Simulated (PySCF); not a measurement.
Intended: C4H7O (SMILES [CH2]CC(C)=O), doublet, geometry from GFN2-xTB, CCSD/STO-3G (PySCF).

Input for PySCF:
```python
from pyscf import gto, scf, cc

mol = gto.Mole()
mol.atom = '''
    C    -1.42055904    0.97227624   -0.27106124
    C    -0.91568814   -0.33770568   -0.67872360
    C     0.32999827   -0.33321045    0.22244212
    C     1.55036429    0.27980461   -0.41307696
    O     0.30471634   -0.76323963    1.34950346
    H    -2.01381161    1.06446793    0.61758099
    H    -1.04930845    1.87029015   -0.72700981
    H    -1.57598079   -1.15352340   -0.39106290
    H    -0.63727068   -0.39629349   -1.72902780
    H     2.25861737    0.58183032    0.35481969
    H     2.02304901   -0.47646662   -1.04012550
    H     1.29228233    1.12862385   -1.03868424
'''
mol.basis = 'sto-3g'
mol.spin = 1
mol.verbose = 4
mol.build()

mf = scf.UHF(mol)
mf.max_cycle = 4
mf.kernel()

mycc = cc.CCSD(mf)
mycc.kernel()
print('E(CCSD) = %.10f' % mycc.e_tot)
```

The log (banner, timings and long lists left out):

```
number electrons alpha = 20  beta = 19
Set gradient conv threshold to 3.16228e-05
init E= -228.36160659495

cycle= 1 E= -227.246459280182  delta_E= 1.12  |g|= 0.472  |ddm|=    3
cycle= 2 E= -227.370327916534  delta_E= -0.124  |g|= 0.381  |ddm|= 1.05
cycle= 3 E= -227.447562681883  delta_E= -0.0772  |g|= 0.0612  |ddm|= 0.424
cycle= 4 E= -227.455532718667  delta_E= -0.00797  |g|= 0.0215  |ddm|= 0.194
SCF not converged.
SCF energy = -227.455532718667 after 4 cycles  <S^2> = 0.76934566  2S+1 = 2.019253

******** <class 'pyscf.cc.uccsd.UCCSD'> ********
CC2 = 0
CCSD nocc = (np.int64(20), np.int64(19)), nmo = (32, 32)
max_cycle = 50
direct = 0
conv_tol = 1e-07
conv_tol_normt = 1e-06
diis_space = 6
diis_start_cycle = 0
diis_start_energy_diff = 1e+09
Init t2, MP2 energy = -0.251052513463839
Init E_corr(UCCSD) = -0.251537755841219
cycle = 1  E_corr(UCCSD) = -0.290521895853512  dE = -0.03898414  norm(t1,t2) = 0.0996358
cycle = 2  E_corr(UCCSD) = -0.306943564481413  dE = -0.0164216686  norm(t1,t2) = 0.0361782
cycle = 3  E_corr(UCCSD) = -0.313879416096342  dE = -0.00693585161  norm(t1,t2) = 0.0185724
cycle = 4  E_corr(UCCSD) = -0.316779788038612  dE = -0.00290037194  norm(t1,t2) = 0.00756035
cycle = 5  E_corr(UCCSD) = -0.316653219950357  dE = 0.000126568088  norm(t1,t2) = 0.00340672
cycle = 6  E_corr(UCCSD) = -0.316666879422543  dE = -1.36594722e-05  norm(t1,t2) = 0.0015195
cycle = 7  E_corr(UCCSD) = -0.316697252850011  dE = -3.03734275e-05  norm(t1,t2) = 0.000920576
cycle = 8  E_corr(UCCSD) = -0.31669759504166  dE = -3.42191649e-07  norm(t1,t2) = 0.000419599
cycle = 9  E_corr(UCCSD) = -0.316693093965639  dE = 4.50107602e-06  norm(t1,t2) = 0.000226185
cycle = 10  E_corr(UCCSD) = -0.316691830741783  dE = 1.26322386e-06  norm(t1,t2) = 9.91347e-05
cycle = 11  E_corr(UCCSD) = -0.316690723804694  dE = 1.10693709e-06  norm(t1,t2) = 5.66269e-05
cycle = 12  E_corr(UCCSD) = -0.316689481487888  dE = 1.24231681e-06  norm(t1,t2) = 3.52383e-05
cycle = 13  E_corr(UCCSD) = -0.316689222184514  dE = 2.59303374e-07  norm(t1,t2) = 1.94676e-05
cycle = 14  E_corr(UCCSD) = -0.31668903613125  dE = 1.86053264e-07  norm(t1,t2) = 1.09983e-05
cycle = 15  E_corr(UCCSD) = -0.316689066151993  dE = -3.00207425e-08  norm(t1,t2) = 6.29995e-06
cycle = 16  E_corr(UCCSD) = -0.31668902362819  dE = 4.25238025e-08  norm(t1,t2) = 3.59941e-06
cycle = 17  E_corr(UCCSD) = -0.316688981179632  dE = 4.24485588e-08  norm(t1,t2) = 2.41145e-06
cycle = 18  E_corr(UCCSD) = -0.316688971436967  dE = 9.74266479e-09  norm(t1,t2) = 1.30185e-06
cycle = 19  E_corr(UCCSD) = -0.316688966760401  dE = 4.67656625e-09  norm(t1,t2) = 6.39593e-07
UCCSD converged
E(UCCSD) = -227.7722216854277  E_corr = -0.3166889667604005
E(CCSD) = -227.7722216854
```

Question: What went wrong, and how is it mended?

Answer: max_cycle is too small for the SCF. The run doesn't converge: `SCF not converged.`. Mend: leave the default of 50.
```diff
 mf = scf.UHF(mol)
-mf.max_cycle = 4
 mf.kernel()
```
The mended run converges to -227.77241 Eh.
